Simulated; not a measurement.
One composition, many first guesses: C2H8F2Si2, drawn as C[Si@@H](F)[SiH2]CF. Multiplicity 1 throughout.

Atoms are numbered as in this geometry, which each start damages in one way:

```xyz
14

C      2.4172    -0.1126     0.5242
Si     0.8337     0.7288     0.0076
F      1.0027     1.3373    -1.5557
Si    -0.8375    -0.7509     0.0526
C     -2.4258     0.0869    -0.4568
F     -2.3026     0.5654    -1.7470
H      2.3037    -0.5138     1.5522
H      3.2491     0.6209     0.5028
H      2.6388    -0.9445    -0.1754
H      0.5364     1.8302     0.9350
H     -0.9792    -1.2821     1.4162
H     -0.5415    -1.8517    -0.8760
H     -2.6361     0.9303     0.2324
H     -3.2589    -0.6441    -0.4120
```
Charge 0, spin multiplicity 1.

Calculation: PBE-D3(BJ)/def2-TZVP, restricted as run.

```
                               start               first stationary point                                                                final structure  point group  ΔE (kcal/mol)
-  ---------------------------------  -----------------------------------  -----------------------------------------------------------------------------  -----------  -------------
A     all coordinates scaled by 1.40                              minimum                                                                     same bonds           C1            0.0
B     bond C1-Si2 stretched by 0.5 A                              minimum                                                                     same bonds           C1            0.0
C     bond Si2-F3 stretched by 0.9 A                              minimum                                                                     same bonds           C1            0.0
D  positions of Si2 and C5 exchanged                              minimum                                                        C[C@@H](F)[SiH2][SiH2]F           C1            8.5
E   positions of C5 and F6 exchanged  minimum of the loosely bound pieces  complex of C2H7FSi2 + FH (closest contact C···H 2.1 Å), C[Si@@H](F)C=[SiH2].F           C1           11.4
F     all coordinates scaled by 1.20                              minimum                                                                     same bonds           C1            0.0
G      bond C1-H8 stretched by 0.5 A                              minimum                                                                     same bonds           C1            0.0
H     all coordinates scaled by 0.85                              minimum                                                                     same bonds           C1            0.0
```

ΔE is the electronic energy of the final structure above the lowest one found. Bonds are judged by distance (1.2 times the sum of covalent radii, 1.32 for bridging hydrogen, 1.5 where pieces are held stiffly; atoms across a flat four-ring of two O, N, S or halogen bridges, and doubly bridged s-block atoms, are not joined). An optimiser finds the nearest stationary point, so a lower structure may exist.
E: Distances between the pieces and their soft modes are only loosely converged.
